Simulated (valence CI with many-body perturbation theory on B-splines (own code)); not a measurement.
# Re35+: what the settings do

Calculated by configuration interaction combined with many-body perturbation theory (CI+MBPT): four valence electrons over a frozen Dirac-Fock core [Kr], a basis of 6 s, 6 p, 5 d, 5 f, 1 g functions for each j, with the one-electron correlation potential Σ1, the two-electron term Σ2, the three-electron term Σ3, Breit, model QED; selected CI, second order for the rest, scaled by the run's own slope (own B-spline code, finite nucleus).

No measured spectrum was set against this ion. As an estimate, large intervals hold to a few tenths of a per cent, small ones and those within an open d or f shell to about a per cent. Only levels of the ground parity were solved; by the run's estimate the other parity begins above the list, which can be wrong where configurations are misplaced.

The reference run has the lowest level (4d3/2^4) J=0 and an ionisation energy of 1530.73 eV. Its largest variational space holds 8759 state functions.

Levels are named by their leading jj configuration (3d3/2^4 stands for four electrons in 3d with j = 3/2), which in mixed levels can hold well under half, so a name can repeat and another be missing. Letters in brackets count levels of one name in rising energy.

Changed runs:
A. orbitals per symmetry with explicit Σ2 and valence Breit (the others get mean screening factors) 5 → 2
B. core polarisation of operators on → off
C. scale of Σ2 1 → 1.2
D. correlating orbitals by l 3 3 3 3 1 → 2 2 1 1 0; natural orbitals for correlation on → off (bad on purpose)

Excitation energies of the reference run in cm⁻¹, and shifts in cm⁻¹:

```
                    Level  Reference       A  B      C      D
      (4d3/2^3 4d5/2) J=1     126852     -35  0    +54   -551
      (4d3/2^3 4d5/2) J=4     167730     +67  0   -503   +141
      (4d3/2^3 4d5/2) J=2     169952    -4.0  0   -260    +36
      (4d3/2^3 4d5/2) J=3     181657     +32  0   -473   +270
(4d3/2^2 4d5/2^2) J=0 [a]     283144     +17  0   +205   -518
(4d3/2^2 4d5/2^2) J=2 [a]     288127     +19  0   -117    -17
(4d3/2^2 4d5/2^2) J=4 [a]     293406     +33  0   -286   -399
(4d3/2^2 4d5/2^2) J=3 [a]     297571     +15  0   -341   -229
    (4d3/2^2 4d5/2^2) J=5     313283     +87  0   -725    +23
    (4d3/2^2 4d5/2^2) J=1     323602     +34  0   -250   +359
    (4d3/2^2 4d5/2^2) J=6     324774    +129  0   -955   +189
(4d3/2^2 4d5/2^2) J=3 [b]     337262     +66  0   -689   +708
   Ionisation energy (eV)    1530.73  +0.046  0  +0.48  -0.16
```

No effect on these energies: B.

Time and hardware: 5 timed runs behind this needed 45 to 60 s of wall time each (median 55 s), on one thread of Arm Neoverse N1. The hosts were shared with other jobs.
